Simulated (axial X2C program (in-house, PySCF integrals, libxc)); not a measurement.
Worked dissociation energy of DsS: PBE, spin-free

Calculated with an in-house all-electron X2C program for linear molecules (integrals from PySCF). Spin-free means the one-electron spin-free X2C Hamiltonian. Basis: Ds dyall-cv3z [14s16p12d9f4g], S dyall-av3z [9s8p3d2f] (cores contracted in-house); Gaussian nuclei, density fitting, unrestricted open shells. Masses: Ds 281 u (mass number), S 31.972 u.

Molecular state: M_S = 1, Λ = 0 (beyond evenly filled blocks: π+α, π-α).

- E(Ds) (2M_S = 2, M_L = 2): -44779.701295 hartree
- E(S) (2M_S = 2, M_L = 0): -399.046939 hartree
- E(DsS) at Re: -45178.906441 hartree
- ωe: 556.5 cm⁻¹
- ωexe: 1.58 cm⁻¹

Q: Work out De and D0.

A: De = -44779.701295 + (-399.046939) − (-45178.906441) = 0.15821 hartree = 4.305 eV. The zero-point energy is ωe/2 − ωexe/4 = 278 cm⁻¹ = 0.034 eV, so D0 = 4.271 eV.

One determinant describes the state; a PBE0 search over occupations chose it and may have missed a lower one. De is counted from the lowest determinant-based energies of the atoms at the same level, without counterpoise correction. Other states lie close and PBE0, whose exact exchange favours high spin, may order them wrongly; the determinant shown need not be the ground state. The nearest other spin-free determinant of the search, M_S = 0, Λ = 2, lies 0.64 eV up at the distance of the search. Without a current term, density functionals place determinants with orbital angular momentum somewhat too high. Spin–orbit coupling changes these values markedly for this molecule (Re by over 0.02 Å or De by over 0.25 eV), so the spin-free numbers are a model.

Each atomic determinant is the lowest at this level and need not be a pure term. Totals compare only within one Hamiltonian and basis.

Time and hardware: the calculation behind this (2 atoms in its input) took 5.9 s of wall time on one thread of Arm Neoverse V2. The host was shared with other jobs.
